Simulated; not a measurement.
Reaction (ligand exchange at a B–N bond): `BNCCN` + `OB[SiH3]` → `BOB[SiH3]` + `NCCN`

Program: an electronic-structure code. Geometries: PBE0-D4/def2-TZVP. ΔE: electronic, gas phase. CCSD(T)/CBS adds triple-zeta CCSD(T) − MP2 to the extrapolated MP2 energy (def2 sets, frozen cores). DFT in def2-TZVPP. B3LYP here is the variant with VWN-RPA as its local correlation; programs differ in this. Each species was taken in one conformer, which may not be the lowest.

```json
{"level": "PBE-D4", "ΔE (kJ/mol)": "69.2", "difference from CCSD(T)/CBS": "14.2"}
{"level": "r2SCAN-D4", "ΔE (kJ/mol)": "61.6", "difference from CCSD(T)/CBS": "6.6"}
{"level": "PBE0-D4", "ΔE (kJ/mol)": "63.0", "difference from CCSD(T)/CBS": "8.0"}
{"level": "B3LYP-D4", "ΔE (kJ/mol)": "58.1", "difference from CCSD(T)/CBS": "3.1"}
{"level": "ωB97X-V", "ΔE (kJ/mol)": "55.8", "difference from CCSD(T)/CBS": "0.8"}
{"level": "ωB97M-V", "ΔE (kJ/mol)": "58.7", "difference from CCSD(T)/CBS": "3.7"}
{"level": "B2PLYP", "ΔE (kJ/mol)": "56.6", "difference from CCSD(T)/CBS": "1.6"}
{"level": "PBE", "ΔE (kJ/mol)": "68.3", "difference from CCSD(T)/CBS": "13.3"}
{"level": "r2SCAN", "ΔE (kJ/mol)": "61.3", "difference from CCSD(T)/CBS": "6.3"}
{"level": "PBE0", "ΔE (kJ/mol)": "62.2", "difference from CCSD(T)/CBS": "7.2"}
{"level": "B3LYP", "ΔE (kJ/mol)": "56.8", "difference from CCSD(T)/CBS": "1.8"}
{"level": "HF/def2-TZVPP", "ΔE (kJ/mol)": "32.9", "difference from CCSD(T)/CBS": "-22.1"}
{"level": "MP2/def2-TZVPP", "ΔE (kJ/mol)": "58.4", "difference from CCSD(T)/CBS": "3.4"}
{"level": "SCS-MP2/def2-TZVPP", "ΔE (kJ/mol)": "53.8", "difference from CCSD(T)/CBS": "-1.2"}
{"level": "CCSD/def2-TZVPP", "ΔE (kJ/mol)": "53.6", "difference from CCSD(T)/CBS": "-1.4"}
{"level": "CCSD(T)/def2-TZVPP", "ΔE (kJ/mol)": "57.1", "difference from CCSD(T)/CBS": "2.1"}
{"level": "HF/def2-QZVPP", "ΔE (kJ/mol)": "31.6", "difference from CCSD(T)/CBS": "-23.4"}
{"level": "MP2/def2-QZVPP", "ΔE (kJ/mol)": "56.7", "difference from CCSD(T)/CBS": "1.7"}
{"level": "SCS-MP2/def2-QZVPP", "ΔE (kJ/mol)": "52.2", "difference from CCSD(T)/CBS": "-2.8"}
{"level": "HF/CBS(def2)", "ΔE (kJ/mol)": "31.4", "difference from CCSD(T)/CBS": "-23.6"}
{"level": "MP2/CBS(def2)", "ΔE (kJ/mol)": "56.3", "difference from CCSD(T)/CBS": "1.3"}
{"level": "CCSD/CBS(def2)", "ΔE (kJ/mol)": "51.5", "difference from CCSD(T)/CBS": "-3.5"}
{"level": "CCSD(T)/CBS", "ΔE (kJ/mol)": "55.0", "difference from CCSD(T)/CBS": "0"}
```

Largest T1 diagnostic among the species: 0.014.

From PBE to PBE0 (25 % exact exchange), in def2-TZVPP and without D4, ΔE moves by −6.0 kJ/mol. In def2-TZVPP, CCSD(T) changes the Hartree–Fock value by +24.2 kJ/mol (the triples alone add +3.5 kJ/mol) and MP2 changes it by +25.5 kJ/mol.

CCSD(T)/CBS has its own doubt, a few kJ/mol and more with outer-core shells, so smaller differences from it don't rank the levels.

Wall times of runs on species here (8 to 14 atoms): PBE-D4/def2-TZVPP single point (4 runs), 1.8 to 3 s each; B3LYP-D4/def2-TZVPP single point (4 runs), 2.6 to 6.5 s each; B97M-V/def2-TZVPP single point (3 runs), 6.5 to 11 s each; wB97M-V/def2-TZVPP single point (4 runs), 7 to 13 s each; PBE0-D4/def2-TZVP relaxation (4 runs), 16 to 62 s each; PBE0-D4/def2-TZVP vibrational analysis (3 runs), 57 s to 2.1 min each. They ran on 2 to 4 threads of Arm Neoverse V1 or Arm Neoverse V2. The hosts were shared, so the times are rough. The program was a development build.
